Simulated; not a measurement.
Values are calculated unless marked as measured or tabulated.
Th2+, configuration [Rn] 5f1 7s1 (not the ground configuration). Level of theory: scalar-relativistic Kohn-Sham, PBEsol, spin-polarised, spherical densities, point nucleus; open shells are filled with parallel spins first (spin-orbit coupling, left out, can overturn this in heavy ions) (a radial shooting solver on a logarithmic mesh with Libxc functionals).

Normalised radial functions P(r) = r R(r), r in bohr:

| r | 5f up | 7s down |
|---|---|---|
| 0.001954 | 0.0000 | 0.0380 |
| 0.002691 | 0.0000 | 0.0442 |
| 0.003677 | 0.0000 | 0.0494 |
| 0.005023 | 0.0000 | 0.0522 |
| 0.006862 | 0.0000 | 0.0503 |
| 0.00945 | 0.0001 | 0.0404 |
| 0.01291 | 0.0002 | 0.0203 |
| 0.01764 | 0.0007 | -0.0109 |
| 0.02429 | 0.0021 | -0.0486 |
| 0.03318 | 0.0058 | -0.0758 |
| 0.04533 | 0.0156 | -0.0700 |
| 0.06243 | 0.0393 | -0.0123 |
| 0.08528 | 0.0877 | 0.0729 |
| 0.1165 | 0.1716 | 0.1097 |
| 0.1592 | 0.2835 | 0.0253 |
| 0.2192 | 0.3745 | -0.1238 |
| 0.2995 | 0.3457 | -0.1260 |
| 0.4091 | 0.1293 | 0.0791 |
| 0.5634 | -0.2492 | 0.2225 |
| 0.7697 | -0.6143 | 0.0292 |
| 1.052 | -0.8061 | -0.2888 |
| 1.448 | -0.7749 | -0.2776 |
| 1.978 | -0.5946 | 0.1369 |
| 2.703 | -0.3705 | 0.5550 |
| 3.692 | -0.1823 | 0.6136 |
| 5.085 | -0.0614 | 0.3433 |
| 6.946 | -0.0130 | 0.1009 |
| 9.49 | -0.0013 | 0.0141 |

5f up: eigenvalue -15.476 eV, 1 radial node at r = 0.461 bohr, <r> = 1.63 bohr, 90 % of the charge inside 2.66 bohr. 7s down (empty): eigenvalue -14.414 eV, 6 radial nodes at r = 0.0160, 0.0654, 0.168, 0.369, 0.791, 1.81 bohr, <r> = 3.56 bohr, 90 % of the charge inside 5.02 bohr.

Time and hardware: the run behind this took 0.82 s of wall time on one thread of Intel Xeon Platinum 8259CL. The host was shared, so the time is rough.
